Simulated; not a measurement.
Someone proposes this structure and relaxes it. [Al(Me)(OSiH3)]+ (intended: SMILES [CH3][Al+][O][SiH3]), positions of Al1 and O6 exchanged.

```xyz
10

Al     0.5859    -0.5983    -0.4619
C     -1.5055     1.1728     1.8246
H     -2.3138     0.5065     2.1481
H     -1.9268     1.9853     1.2213
H     -0.9956     1.5923     2.6992
O     -0.2966     0.1709     0.6525
Si     1.5046    -1.1497    -1.8487
H      0.4744    -1.1849    -2.8855
H      2.0063    -2.4415    -1.3935
H      2.4672    -0.0535    -1.9561
```
Charge +1, spin multiplicity 1.

Question: Does this structure survive relaxation with PBE/def2-TZVP, restricted, and what comes out?

Answer: After 13 energy evaluations the energy has fallen by 6.47 eV and it rearranges. Against the start: Newly counted as bonds: C2–O6 (1.96 → 1.43 Å). The end point (C3): very flat minimum (lowest mode 6i cm⁻¹; its symmetry is not resolved).

Final geometry:
```xyz
10

Al     0.2277    -0.1718    -0.2799
C     -1.5116     1.1374     1.8553
H     -2.2569     0.4116     2.2038
H     -2.0144     2.0104     1.4209
H     -0.8748     1.4505     2.6920
O     -0.6973     0.5240     0.8551
Si     1.6364    -1.2312    -2.0084
H      0.7061    -1.3827    -3.1591
H      2.0567    -2.5069    -1.3693
H      2.7282    -0.2413    -2.2104
```

Another start of this set ends 1.47 eV lower at this level (the intended structure, SMILES [CH3][Al+][O][SiH3]; C3). Bonds are judged by distance (1.2 times the sum of covalent radii, 1.32 for bridging hydrogen, 1.5 where pieces are held stiffly; atoms across a flat four-ring of two O, N, S or halogen bridges, and doubly bridged s-block atoms, are not joined).
